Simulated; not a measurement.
Polarisability of the californium ion Cf+, [Rn] 5f10 7s1, at imaginary frequency. Method: non-relativistic Kohn-Sham, LB94 model potential, spin-polarised, spherical densities, point nucleus; open shells are filled with parallel spins first (spin-orbit coupling, left out, can overturn this in heavy ions); relativity is left out, which matters for an element this heavy; computed with a radial shooting solver on a logarithmic mesh with Libxc functionals. Response by self-consistent Sternheimer equations with the Hartree and adiabatic LDA kernel.

w (hartree),alpha1(iw) (bohr^3)
0.00266,85.50
0.0143,84.36
0.0360,78.55
0.0697,64.63
0.118,45.79
0.186,29.70
0.280,19.34
0.413,13.25
0.605,9.433
0.892,6.645
1.35,4.392
2.12,2.610
3.59,1.326
6.94,0.5112
17.5,0.1159

Static values: alpha1 = 85.54 bohr^3 (12.68 angstrom^3; uncoupled 119.3). C6 = 786.8, triple-dipole C9 = 45320 atomic units. One-pole (London) frequency 4 C6 / (3 alpha1^2) = 0.143 hartree, against 0.422 for minus the highest occupied eigenvalue.

Time and hardware: the run behind this took 4.4 s of wall time on one thread (processor not recorded).
